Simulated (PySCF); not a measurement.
Molecule: `C[NH][GeH2][NH][GeH2][F]`, CH9FGe2N2.

Cartesian coordinates in Å; atom numbers follow the order of the lines, from 1:
```xyz
15

C    -2.3061    0.4136   -0.2912
N    -0.9361    0.1215    0.0446
Ge   -0.0479   -1.3930   -0.4365
N     1.6995   -0.8141   -0.4544
Ge    2.0863    0.9507   -0.3160
F     1.4247    1.5604    1.2006
H    -2.4752    1.5027   -0.3383
H    -2.5443    0.0129   -1.2900
H    -3.0526   -0.0055    0.4121
H    -0.5996    0.5736    0.8911
H    -0.5905   -1.7772   -1.8276
H    -0.1140   -2.6128    0.5163
H     2.3956   -1.4398   -0.0595
H     3.6078    1.1137   -0.1829
H     1.4362    1.7921   -1.4133
```

Geometry PBE0-D3(BJ)/def2-SVP throughout; GIAO in PySCF, gas phase, one conformer, non-relativistic; equivalent atoms averaged; basis pcSseg-1.

Q: How do the absolute shieldings σ depend on the functional? (a selection of nuclei; ppm; last column core-seconds on shared hosts with different chips, so compare them loosely; the GGAs took longer than the global hybrids here, which isn't the general rule, and the cause wasn't traced)

A: 
| functional | kind | C1 | N4 | N2 | Ge5 | Ge3 | H11/H12 | H7/H8/H9 | H10 | H13 | core-s |
| --- | --- | --- | --- | --- | --- | --- | --- | --- | --- | --- | --- |
| HF | Hartree–Fock | 161.7 | 252.6 | 257.8 | 1524.2 | 1528.4 | 27.03 | 29.13 | 31.09 | 31.34 | 19 |
| LDA | LDA | 147.8 | 204.1 | 220.9 | 1200.4 | 1236.3 | 24.84 | 27.95 | 29.68 | 29.21 | 36 |
| PBE | GGA | 146.4 | 208.5 | 219.2 | 1258.2 | 1285.3 | 25.57 | 28.35 | 30.12 | 29.92 | 40 |
| BLYP | GGA | 141.1 | 202.2 | 212.4 | 1246.7 | 1271.3 | 25.79 | 28.49 | 30.26 | 30.10 | 42 |
| BP86 | GGA | 145.7 | 207.1 | 219.0 | 1250.1 | 1278.0 | 25.58 | 28.42 | 30.15 | 29.95 | 41 |
| OPBE | GGA | 152.4 | 218.6 | 226.8 | 1294.0 | 1318.0 | 25.81 | 28.46 | 30.11 | 30.12 | 41 |
| KT2 | GGA | 149.1 | 210.4 | 219.9 | 1320.7 | 1345.9 | 25.57 | 28.30 | 30.09 | 29.82 | 38 |
| KT3 | GGA | 148.6 | 213.6 | 219.9 | 1336.4 | 1356.6 | 26.02 | 28.50 | 30.23 | 30.19 | 39 |
| B97-D | GGA | 145.3 | 208.1 | 217.8 | 1272.4 | 1295.7 | 25.85 | 28.56 | 30.24 | 30.16 | 39 |
| B3LYP | global hybrid | 146.2 | 214.5 | 224.6 | 1300.2 | 1321.9 | 26.04 | 28.61 | 30.44 | 30.34 | 32 |
| PBE0 | global hybrid | 152.0 | 222.9 | 233.1 | 1326.5 | 1349.1 | 25.93 | 28.53 | 30.37 | 30.27 | 32 |
| mPW1PW91 | global hybrid | 151.0 | 221.9 | 232.0 | 1321.2 | 1344.1 | 26.01 | 28.60 | 30.40 | 30.32 | 32 |
| WP04 | global hybrid | 138.2 | 206.7 | 216.7 | 1315.9 | 1332.7 | 26.85 | 29.00 | 30.44 | 30.57 | 36 |
| B97-2 | global hybrid | 151.0 | 221.4 | 230.7 | 1327.3 | 1348.0 | 26.09 | 28.64 | 30.43 | 30.40 | 29 |
| BHandHLYP | global hybrid | 152.5 | 230.2 | 238.9 | 1384.3 | 1400.2 | 26.41 | 28.77 | 30.68 | 30.69 | 32 |
| CAM-B3LYP | range-separated hybrid | 150.7 | 223.4 | 234.6 | 1310.6 | 1336.8 | 26.09 | 28.61 | 30.53 | 30.41 | 42 |
| wB97X-D | range-separated hybrid | 152.2 | 225.8 | 237.3 | 1323.8 | 1349.6 | 26.16 | 28.69 | 30.57 | 30.49 | 39 |
| LC-wPBE | range-separated hybrid | 157.9 | 236.3 | 247.7 | 1317.5 | 1351.1 | 26.23 | 28.74 | 30.63 | 30.58 | 56 |

Q: Which nucleus among those listed moves most, in ppm?

A: Ge5 (germanium bonded to F, N, 2 H): from 1200.4 ppm with LDA to 1524.2 ppm with HF. The smallest spread is 1.18 ppm, at H7/H8/H9. Proton shifts span only some 12 ppm, so a few tenths of a ppm matter as much there as several ppm in carbon.

Relativistic effects, spin–orbit coupling among them, are left out; they matter for Ge and for the light atoms bonded to it.
